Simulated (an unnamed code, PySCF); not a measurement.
The same groups moved round the core (azulene boryl). Isolated molecules, 0 K electronic values unless said otherwise. One relaxed conformer stands for each flexible species; it need not be the lowest. Strings in code marks are SMILES.

Quantity: electronic energy of isomers of C10H9B relative to `Bc1ccc2cccccc1-2`, in kcal/mol. The restricted reference of `Bc1cc2cccccc-2c1`, `Bc1ccc2cccccc1-2`, `Bc1cccc2cccc-2c1` and `Bc1ccccc2cccc1-2` is unstable towards unrestricted orbitals.

Level 1: frozen-core MP2/cc-pVDZ // PBE0-D3(BJ)/def2-SVP (unnamed code)
Level 2: PBE/6-31G* // PBE0-D3(BJ)/def2-SVP (PySCF)
Level 3: frozen-core MP2/6-31G* // PBE0-D3(BJ)/def2-SVP (PySCF)
Level 4: HF/6-31G* // PBE0-D3(BJ)/def2-SVP (PySCF)

| species | level 1 | level 2 | level 3 | level 4 |
|---|---|---|---|---|
| `Bc1cccc2cccc-2c1` | 6.39 | 5.70 | 6.66 | 5.77 |
| `Bc1cc2cccccc-2c1` | 6.75 | 6.50 | 6.78 | 5.87 |
| `Bc1ccccc2cccc1-2` | 11.0 | 12.2 | 11.6 | 13.3 |
